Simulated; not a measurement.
Reactions of CH₆FGeNSi (`N=C[SiH2][GeH2][F]`).

Gas-phase electronic energies from the program, PBE0-D4/def2-TZVP geometries. CBS: MP2 limit from def2 TZ/QZ plus the TZ coupled-cluster correction, frozen cores. This one scheme is used for every species, atoms too. For atomizations the MP2-based limit and the directly extrapolated one differ by several kJ/mol either way, and by 10 to 25 for some Ge, Se and Sn compounds, so smaller differences from it don't rank the levels. Open shells (•) are unrestricted, without spin–orbit coupling. Spin–orbit coupling would lower the free atoms: a little for C, F, Si; clearly for Ge. For Ge outer-core shells are correlated without core-valence functions, so the limit isn't a true one: a few kJ/mol of doubt a bond, and 10 to 20 or more in all where bonds break to atoms. Scalar relativity is left out up to krypton. One conformer a species, not always the lowest.

Task: Order these by ΔE at CCSD(T)/CBS, lowest first. (An estimate is asked.)
A. `N=C[SiH2][GeH2][F]` + SiH₄ → `[F][GeH2][SiH2][SiH3]` + `C=N`
B. `N=C[SiH2][GeH2][F]` + H₂S → `[F][GeH2][SiH2]S` + `C=N`
C. `N=C[SiH2][GeH2][F]` + `CC` → `[CH3][GeH2][F]` + `C[SiH2]C=N`
D. `N=C[SiH2][GeH2][F]` → C• + F• + Ge• + 6 H• + N• + Si•
E. `N=C[SiH2][GeH2][F]` + H₂ → `[F][GeH3]` + `N=C[SiH3]`
F. `N=C[SiH2][GeH2][F]` + `BO` → `BO[SiH2][GeH2][F]` + `C=N`
G. `N=C[SiH2][GeH2][F]` + `C=C` → `C=C[SiH2]C=N` + `[F][GeH3]`

Result: F (-85.0 kJ/mol), B (-64.6 kJ/mol), C (-32.7 kJ/mol), A (-21.2 kJ/mol), E (-3.7 kJ/mol), G (+12.6 kJ/mol), D (+3653.6 kJ/mol).

Largest T1 diagnostic: 0.014, for `BO`.

Wall-clock times of runs on species here (2 to 12 atoms): PBE0-D4/def2-TZVP relaxation (16 runs), 0.15 s to 2.6 min each; PBE0-D4/def2-TZVP vibrational analysis (12 runs), 0.15 s to 3 min each. They ran on 2 to 4 threads of various AMD EPYC, Arm Neoverse and Intel Xeon processors (where recorded). Some hosts were shared, so the times are rough. The program was a development build.
